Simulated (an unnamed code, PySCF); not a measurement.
Energy difference 2 R1 → P1 + P2, each structure at its B3LYP-D3(BJ)/def2-SVP stationary point, reached from a drawn start (curvature not checked).
P1, H2O (SMILES O) (charge 0, multiplicity 1, Z-matrix in Å and degrees):
```
O
H 1 0.9667
H 1 0.9667 2 103.09
```
R1, H4O4Si (SMILES O[Si](O)(O)O) (charge 0, multiplicity 1):
```csv
atom,x (Å),y (Å),z (Å)
Si,0.0000,0.0000,0.0000
O,0.9999,0.9821,0.8747
H,1.8247,0.5776,1.1682
O,-0.9999,-0.9821,0.8747
H,-1.8247,-0.5776,1.1682
O,0.9821,-0.9999,-0.8747
H,0.5776,-1.8247,-1.1682
O,-0.9821,0.9999,-0.8747
H,-0.5776,1.8247,-1.1682
```
P2: H6O7Si2 (SMILES O[Si](O)(O)O[Si](O)(O)O), charge 0, multiplicity 1.

P less R. No zero-point or thermal terms. One arrangement of each flexible species, with no search for the lowest.

Cores are frozen in the correlated methods.

Programs: unnamed code; PySCF for M06-2X and the D3/D4 terms. Each number belongs to the level named beside it.

| level | reaction energy (kcal/mol) |
|---|---|
| HF/cc-pV(T+d)Z | -2.15 |
| SVWN5/def2-TZVPP | -4.94 |
| BLYP-D4/def2-TZVPP | -5.53 |
| r2SCAN/def2-TZVPP | -3.75 |
| r2SCAN-D3(BJ)/def2-TZVPP | -4.40 |
| B3LYP-D3(BJ)/def2-TZVPP | -5.26 |
| PBE0-D3(BJ)/def2-TZVPP | -4.58 |
| M06-2X/def2-TZVPP | -4.36 |
| SCS-MP2/cc-pV(T+d)Z | [?] |

Question: Fill in the missing entries.

Answer: 
- SCS-MP2/cc-pV(T+d)Z, reaction energy (kcal/mol): -4.16
